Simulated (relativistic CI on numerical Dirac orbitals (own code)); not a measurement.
**Inner-shell lines of Fr52+**

These numbers are calculated, not measured: Dirac-Coulomb-Breit CI, separate exchange-only KLI orbitals for each configuration, QED by a radiative potential, valence Slater integrals scaled by 0.9 (own radial code, finite nucleus).

CI space (outside the closed core [Ne] 3s2 3d10): 3p⁶4s²4p⁵, 3p⁵4s²4p⁵4d, 3p⁵4s²4p⁵5s, 3p⁵4s²4p⁵5d, 3p⁵4s4p⁶5d, 3p⁵4s4p⁶5s, 3p⁶4s4p⁶. Levels of other configurations are missing.

The table holds the strongest lines. The upper levels have an inner-shell vacancy. Auger decay, open to those above the ionisation limit, is not computed, and radiative decays to configurations outside the model are missing too. Absolute energies can be off by a few tenths of a per cent, and at this charge the scaling can make term splittings too narrow, so close lines can change order. LS names give the leading component, which can be well under half, for lower levels too. Brackets number the levels in order of energy.

```csv
E (eV),Upper,Lower,A (s⁻¹),gA (s⁻¹)
3467.5,3p⁵4s²4p⁵4d ²D5/2 [18],3p⁶4s²4p⁵ ²P°3/2 [1],2.42e+13,1.45e+14
3470.6,3p⁵4s²4p⁵4d ²P3/2 [19],3p⁶4s²4p⁵ ²P°3/2 [1],2.94e+13,1.17e+14
3474.0,3p⁵4s²4p⁵4d ²D5/2 [21],3p⁶4s²4p⁵ ²P°3/2 [1],1.93e+14,1.16e+15
3476.2,3p⁵4s²4p⁵4d ²P1/2 [23],3p⁶4s²4p⁵ ²P°3/2 [1],1.30e+14,2.59e+14
3476.4,3p⁵4s²4p⁵4d ²P1/2 [40],3p⁶4s²4p⁵ ²P°1/2 [2],2.28e+14,4.55e+14
3478.6,3p⁵4s²4p⁵4d ²D3/2 [43],3p⁶4s²4p⁵ ²P°1/2 [2],2.14e+14,8.56e+14
3478.8,3p⁵4s²4p⁵4d ²P3/2 [26],3p⁶4s²4p⁵ ²P°3/2 [1],1.91e+14,7.62e+14
3495.7,3p⁵4s²4p⁵4d ²S1/2 [28],3p⁶4s²4p⁵ ²P°3/2 [1],7.41e+13,1.48e+14
4111.6,3p⁵4s²4p⁵4d ⁴P1/2 [48],3p⁶4s²4p⁵ ²P°3/2 [1],8.01e+13,1.60e+14
4112.9,3p⁵4s²4p⁵4d ⁴F5/2 [50],3p⁶4s²4p⁵ ²P°3/2 [1],2.35e+13,1.41e+14
4115.1,3p⁵4s²4p⁵4d ²D3/2 [69],3p⁶4s²4p⁵ ²P°1/2 [2],9.45e+13,3.78e+14
4115.6,3p⁵4s²4p⁵4d ²D5/2 [51],3p⁶4s²4p⁵ ²P°3/2 [1],7.25e+13,4.35e+14
4116.0,3p⁵4s²4p⁵4d ²P3/2 [52],3p⁶4s²4p⁵ ²P°3/2 [1],9.09e+13,3.63e+14
4130.4,3p⁵4s²4p⁵4d ²P1/2 [70],3p⁶4s²4p⁵ ²P°1/2 [2],9.52e+13,1.90e+14
4603.9,3p⁵4s²4p⁵5d ²D5/2 [93],3p⁶4s²4p⁵ ²P°3/2 [1],3.74e+13,2.24e+14
4605.0,3p⁵4s²4p⁵5d ²S1/2 [95],3p⁶4s²4p⁵ ²P°3/2 [1],9.72e+13,1.94e+14
4605.2,3p⁵4s²4p⁵5d ²P3/2 [96],3p⁶4s²4p⁵ ²P°3/2 [1],4.66e+13,1.87e+14
4605.8,3p⁵4s²4p⁵5d ²D5/2 [97],3p⁶4s²4p⁵ ²P°3/2 [1],2.34e+13,1.41e+14
4607.2,3p⁵4s²4p⁵5d ²P3/2 [99],3p⁶4s²4p⁵ ²P°3/2 [1],2.91e+13,1.16e+14
4612.3,3p⁵4s4p⁶5d ²P°3/2 [135],3p⁶4s4p⁶ ²S1/2 [3],6.21e+13,2.49e+14
4612.3,3p⁵4s4p⁶5d ²P°1/2 [136],3p⁶4s4p⁶ ²S1/2 [3],1.12e+14,2.23e+14
4614.1,3p⁵4s²4p⁵5d ²D3/2 [119],3p⁶4s²4p⁵ ²P°1/2 [2],4.35e+13,1.74e+14
4614.8,3p⁵4s²4p⁵5d ²P1/2 [122],3p⁶4s²4p⁵ ²P°1/2 [2],1.17e+14,2.34e+14
4614.9,3p⁵4s²4p⁵5d ²D3/2 [123],3p⁶4s²4p⁵ ²P°1/2 [2],7.13e+13,2.85e+14
4615.4,3p⁵4s4p⁶5d ²P°3/2 [139],3p⁶4s4p⁶ ²S1/2 [3],5.18e+13,2.07e+14
4616.0,3p⁵4s²4p⁵5d ²D5/2 [104],3p⁶4s²4p⁵ ²P°3/2 [1],4.66e+13,2.80e+14
4616.5,3p⁵4s²4p⁵5d ²P3/2 [105],3p⁶4s²4p⁵ ²P°3/2 [1],4.32e+13,1.73e+14
5273.0,3p⁵4s²4p⁵5d ²D3/2 [167],3p⁶4s²4p⁵ ²P°1/2 [2],3.61e+13,1.44e+14
5274.2,3p⁵4s²4p⁵5d ²P1/2 [168],3p⁶4s²4p⁵ ²P°1/2 [2],5.64e+13,1.13e+14
5274.3,3p⁵4s²4p⁵5d ²D5/2 [150],3p⁶4s²4p⁵ ²P°3/2 [1],3.52e+13,2.11e+14
5274.8,3p⁵4s²4p⁵5d ⁴P1/2 [152],3p⁶4s²4p⁵ ²P°3/2 [1],5.08e+13,1.02e+14
5277.1,3p⁵4s²4p⁵5d ²F5/2 [153],3p⁶4s²4p⁵ ²P°3/2 [1],1.99e+13,1.19e+14
5277.1,3p⁵4s²4p⁵5d ²P3/2 [154],3p⁶4s²4p⁵ ²P°3/2 [1],5.42e+13,2.17e+14
5278.3,3p⁵4s4p⁶5d ⁴D°1/2 [176],3p⁶4s4p⁶ ²S1/2 [3],5.51e+13,1.10e+14
5278.4,3p⁵4s4p⁶5d ²P°3/2 [177],3p⁶4s4p⁶ ²S1/2 [3],4.94e+13,1.98e+14
```

Cost: the calculation behind this took 0.65 s on one thread (processor not recorded).
